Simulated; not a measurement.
Reactions of CH₈AlNSi, SMILES `N[CH]([AlH2])[SiH3]`.

Isolated molecules relaxed with PBE0-D4/def2-TZVP; ΔE leaves out vibrations. CBS: MP2 limit from def2 TZ/QZ plus the TZ coupled-cluster correction, frozen cores. This one scheme is used for every species. Functionals use def2-TZVPP. Each species was taken in one conformer, which may not be the lowest. Close contacts that the SMILES don't draw, and that count in the energies: S···Al 2.50 Å in `C[Si](O)([AlH2])S`.

```tsv
reaction	HF/CBS(def2) (eV)	PBE-D4 (eV)
`N[CH]([AlH2])[SiH3]` + H₂ → `[AlH2][CH2][SiH3]` + NH₃	-1.58	-1.26
`N[CH]([AlH2])[SiH3]` + `NBO` → `OB[NH][AlH2]` + `NC[SiH3]`	-1.07	-0.83
`N[CH]([AlH2])[SiH3]` + `CC(N)=S` → `CC(=S)[NH][AlH2]` + `NC[SiH3]`	-1.09	-0.89
`N[CH]([AlH2])[SiH3]` + NH₃ → `[NH2][AlH2]` + `NC[SiH3]`	-1.25	-0.98
`N[CH]([AlH2])[SiH3]` + `[CH2]1[NH][AlH]1` → `[AlH2][N]1[CH2][AlH]1` + `NC[SiH3]`	-1.32	-1.06
`N[CH]([AlH2])[SiH3]` + H₂S → `NC([SiH3])S` + `[AlH3]`	0.36	0.42
`N[CH]([AlH2])[SiH3]` + `[AlH2][SH]` → `[AlH2][S][AlH2]` + `NC[SiH3]`	-1.46	-1.26
`N[CH]([AlH2])[SiH3]` + `C[SiH](O)S` → `C[Si](O)([AlH2])S` + `NC[SiH3]`	0.17	-0.27
```

Question: Give the CCSD(T)/CBS values in the same order. (Estimate.)

Answer: Computed: -1.37, -0.94, -1.00, -1.06, -1.16, 0.41, -1.33, -0.04 eV.

Largest T1 diagnostic: 0.017, for `CC(=S)[NH][AlH2]`.

Wall times of runs on species here (2 to 12 atoms): PBE0-D4/def2-TZVPP single point (19 runs), 0.05 to 4.8 s each; PBE0-D4/def2-TZVP vibrational analysis (16 runs), 0.15 s to 3.7 min each. They ran on 2 to 4 threads of various AMD EPYC, Arm Neoverse and Intel Xeon processors (where recorded). Some hosts were shared, so the times are rough. The program was a development build.
